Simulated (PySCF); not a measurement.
**Al2GeAs2H10**

Al2GeAs2H10 is a small molecule, neutral, singlet. The structure, one conformer, was relaxed in the gas phase by PBE0-D3(BJ)/def2-SVP. No frequency run checks that it is a minimum.

SMILES: [GeH3][AlH-]1[AsH2+][AlH2-][AsH2+]1

```xyz
15

As    1.231   -0.908    1.150
Al   -1.105   -1.872    1.430
As   -1.480   -0.851   -0.868
Al    0.840    0.153   -1.121
Ge    0.612    2.586   -0.748
H     1.679    0.062    2.211
H     2.346   -1.917    1.240
H    -1.027   -3.454    1.276
H    -1.918   -1.086    2.547
H    -1.913   -1.818   -1.939
H    -2.591    0.160   -0.972
H     1.677   -0.562   -2.268
H    -0.239    2.869    0.514
H    -0.089    3.317   -1.915
H     1.966    3.297   -0.523
```
Atom numbers follow the order of the file, from 1.

Shieldings: GIAO PBE0/pcSseg-1. Shifts are against computed references at the same level: H TMS (σ 31.27 ppm). Core levels by delta-SCF with SCAN, pcX-2 on the ionised atom and pcseg-1 elsewhere, spin-free X2C (2p3/2 is the spin-free 2p value less a third of a first-order spin-orbit splitting); from the vacuum level, for chosen atoms.

Problem. Give the shieldings and core levels atom by atom.

Solution. 
| atoms | bonded to | σ (ppm) | δ (ppm) | core level (eV) |
| --- | --- | --- | --- | --- |
| As1 | 2 Al + 2 H | 1802.2 | - | - |
| Al2 | 2 As + 2 H | 422.3 | - | 2p3/2 79.77 |
| As3 | 2 Al + 2 H | 1802.3 | - | - |
| Al4 | 2 As + 1 Ge + 1 H | 411.2 | - | 2p3/2 79.70 |
| Ge5 | 1 Al + 3 H | 1727.1 | - | - |
| H6 | 1 As | 28.11 | 3.16 | - |
| H7 H10 | 1 As | 27.92 | 3.35 | - |
| H8 | 1 Al | 26.34 | 4.92 | - |
| H9 | 1 Al | 26.34 | 4.93 | - |
| H11 | 1 As | 28.10 | 3.16 | - |
| H12 | 1 Al | 26.19 | 5.08 | - |
| H13 H14 H15 | 1 Ge | 28.03 | 3.24 | - |

Values are those of this one static structure, with the three H of a rotating XH3 group averaged; atoms that internal rotation interchanges would show their mean in an NMR spectrum.

Problem. By CAM-B3LYP/def2-SVPD (TDDFT singlets, Tamm-Dancoff triplets, ionisation by delta-SCF), where does absorption start, and what does vertical ionisation take?

Solution. The lowest singlet lies at 4.94 eV (f 0.024), the strongest of the first 6 at 6.04 eV (f 0.063), the lowest triplet at 4.55 eV; vertical ionisation takes 8.82 eV.

Shieldings and excitations lack spin-orbit coupling, which matters at and next to atoms heavier than Zn.

Timing: 3 timed runs behind this (inputs of 15 atoms) took 29 s to 6.7 min of wall time each, on one thread of Arm Neoverse V1. Among them: PBE0/pcSseg-1 NMR shielding, 55 s; TDDFT CAM-B3LYP/def2-SVPD, 6.7 min. The times give a sense of scale, and aren't a controlled comparison. The hosts were shared, so the times are rough.
